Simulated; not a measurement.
A set of 12 reactions (substitution), with CCSD(T)/CBS values in kJ/mol:

| reaction | ΔE |
| --- | --- |
| `COC(C)(OC)OC` + `C[O][Al]([OH])[Cl]` → `C[O][Al]([Cl])[O]C` + `COC(OC)OC` | 75.6 |
| `FC(F)(F)C[O][Hf]([Cl])([Cl])[Cl]` + `OBCl` → `FC(F)(F)COBCl` + `[OH][Hf]([Cl])([Cl])[Cl]` | 15.2 |
| `COCCOC(C)=O` + NH₃ → `CC(N)=O` + `COCCO` | 2.0 |
| `[SiH3][CH](S)[GaH2]` + H₂Se → `S[CH]([GaH2])[SeH]` + SiH₄ | 47.1 |
| `COC(C)(OC)OC` + `C[O][In]([OH])[SH]` → `C[O][In]([SH])[O]C` + `COC(OC)OC` | 77.8 |
| `COCC(F)(F)F` + `CC(O)Cl` → `COC(C)Cl` + `OCC(F)(F)F` | -11.3 |
| `CCCCCCBr` + `CCCCCS` → `CCCCCSCCCCC` + `CBr` | 13.1 |
| `COCC(F)(F)F` + `[OH][Hf]([Cl])([Cl])[Cl]` → `FC(F)(F)C[O][Hf]([Cl])([Cl])[Cl]` + CH₃OH | 4.5 |
| `O[CH2][GaH][OH]` + NH₃ → `N[CH2][GaH][OH]` + H₂O | -14.5 |
| `C[SiH](S)[GaH2]` + `CN=C(O)O` → `C/N=C(\O)OC` + `S[SiH2][GaH2]` | 91.4 |
| `CCCCCCBr` + `N[AsH2]` → `CC[AsH]N` + `CCCCBr` | -19.3 |
| `CC(C)[O][Mg][Cl]` + `[OH][InH2]` → `CC(C)[O][InH2]` + `[OH][Mg][Cl]` | 1.6 |

Calculated with an electronic-structure code (gas phase, PBE0-D4/def2-TZVP geometries, no zero-point term in ΔE). CCSD(T)/CBS adds triple-zeta CCSD(T) − MP2 to the extrapolated MP2 energy (def2 sets, frozen cores). This one scheme is used for every species. DFT in def2-TZVPP. B3LYP here is the variant with VWN-RPA as its local correlation; programs differ in this. Elements past krypton have def2 core potentials. For As, Br, Ga, Hf, In, Mg, Se outer-core shells are correlated without core-valence functions, which leaves a few kJ/mol of doubt a bond. Scalar relativity is left out up to krypton. Each species was taken in one conformer, which may not be the lowest. Close contacts that the SMILES don't draw, and that count in the energies: Ga···S 2.58 Å in `[SiH3][CH](S)[GaH2]`; Ga···S 2.61 Å in `S[CH]([GaH2])[SeH]`; Ga···S 2.78 Å in `C[SiH](S)[GaH2]`.

Q: Give the mean, mean absolute and largest difference (level minus CCSD(T)/CBS, kJ/mol) for: PBE-D4, PBE0-D4, ωB97M-V, B2PLYP, PBE, r2SCAN, PBE0, B3LYP, HF/def2-TZVPP, SCS-MP2/def2-TZVPP, CCSD/def2-TZVPP, CCSD(T)/def2-TZVPP, MP2/def2-QZVPP, SCS-MP2/def2-QZVPP. (Best estimate.)

A: The calculation gave: 
| level | mean | mean absolute | largest |
| --- | --- | --- | --- |
| PBE-D4 | -2.1 | 4.1 | -9.9 |
| PBE0-D4 | -1.3 | 3.0 | -8.9 |
| ωB97M-V | 0.1 | 2.3 | 5.1 |
| B2PLYP | -2.5 | 4.4 | -12.9 |
| PBE | -2.5 | 5.2 | -15.1 |
| r2SCAN | -0.1 | 3.0 | -6.9 |
| PBE0 | -1.6 | 4.3 | -12.8 |
| B3LYP | -3.9 | 7.7 | -21.9 |
| HF/def2-TZVPP | -4.7 | 10.8 | -33.8 |
| SCS-MP2/def2-TZVPP | -1.9 | 2.8 | -7.3 |
| CCSD/def2-TZVPP | -1.0 | 2.8 | -8.4 |
| CCSD(T)/def2-TZVPP | -0.5 | 2.1 | -4.2 |
| MP2/def2-QZVPP | 0.0 | 3.0 | 6.3 |
| SCS-MP2/def2-QZVPP | -1.6 | 2.0 | -5.4 |

The largest T1 diagnostic in the set is 0.017, for `[OH][InH2]` (customary mark 0.02).

CCSD(T)/CBS is a level of theory with its own doubt, and the functionals carry their triple-zeta basis error, so these figures describe this set and don't rank the functionals.

Wall-clock times of runs on species here (3 to 33 atoms): PBE0-D4/def2-TZVPP single point (41 runs), 0.2 to 6.5 s each on 2 to 11 threads, plus one NVIDIA H100 GPU for 12 of the runs; B97M-V/def2-TZVPP single point (35 runs), 0.55 to 19 s each on 2 to 11 threads, plus one NVIDIA H100 GPU for 11 of the runs; wB97M-V/def2-TZVPP single point (41 runs), 0.55 to 21 s each on 2 to 11 threads, plus one NVIDIA H100 GPU for 12 of the runs; MP2/def2-QZVPP single point (33 runs), 4.4 to 41 s each on 2 to 11 threads, plus one NVIDIA H100 GPU for 14 of the runs; PBE0-D4/def2-TZVP relaxation (41 runs), 0.8 s to 2.2 min each on 2 to 11 threads, plus one NVIDIA H100 GPU for 14 of the runs; PBE0-D4/def2-TZVP vibrational analysis (28 runs), 0.8 s to 4.6 min each on 2 to 4 threads, plus one NVIDIA H100 GPU for 4 of the runs. They ran on various AMD EPYC, Arm Neoverse and Intel Xeon processors (where recorded). Some hosts and some GPUs were shared with other jobs. The program was a development build.
